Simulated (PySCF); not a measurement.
Choosing a molecule for a target property.

Species are written as SMILES; each is one conformer at its optimised geometry, gas phase, non-relativistic unless stated; the electronic structure was computed with PySCF and density fitting.

Dipoles, sizes and rotational constants follow the conformer. The torsions of the flexible species, by atom-mapped SMILES:
- `[CH3:1][N:2]([S:3]([CH3:4])(=[O:5])=[O:6])[S:7](=[O:8])(=[O:9])[F:10]`: C1–N2–S3–C4 -140°, C1–N2–S7–O8 45°
- `[CH3:1][S:2][c:3]1[n:4][n:5][c:6]([C:7]([F:8])([F:9])[F:10])[s:11]1`: C1–S2–C3–N4 0°, N5–C6–C7–F8 121°
- `[CH3:1][CH2:2][c:3]1[cH:4][cH:5][c:6]([CH3:7])[p:8][c:9]1[CH3:10]`: C1–C2–C3–C4 -85°
- `[CH3:1][C:2](=[O:3])[c:4]1[o:5][c:6]([CH:7]=[O:8])[p:9][c:10]1[Cl:11]`: C1–C2–C4–O5 0°, O5–C6–C7–O8 0°

(1) Wanted: dipole moment above 3 D (PBE0/pcSseg-1) and HOMO–LUMO gap below 7 eV (PBE0/pcSseg-1), at GFN2-xTB geometries. Which candidate meets both?
A. `CCc1ccc(C)pc1C`
B. `CN(S(C)(=O)=O)S(=O)(=O)F`
C. `CSC1=NN=C(C(F)(F)F)S1`
D. `CC(=O)C1=C(Cl)P=C(C=O)O1`

Results:

(1) C. Computed values:
```
                 species  dipole moment  HOMO–LUMO gap
CC(=O)C1=C(Cl)P=C(C=O)O1         1.14 D        4.65 eV
          CCc1ccc(C)pc1C         1.72 D        5.49 eV
CN(S(C)(=O)=O)S(=O)(=O)F         3.38 D        9.44 eV
   CSC1=NN=C(C(F)(F)F)S1         3.75 D        5.35 eV
```

Run times: 4 timed runs behind this (PBE0/pcSseg-1 NMR shielding; inputs of 14 to 23 atoms) needed 52 s to 2.5 min of wall time each, on one thread of Arm Neoverse N1 or Arm Neoverse V1 (where recorded). Some hosts were shared with other jobs.
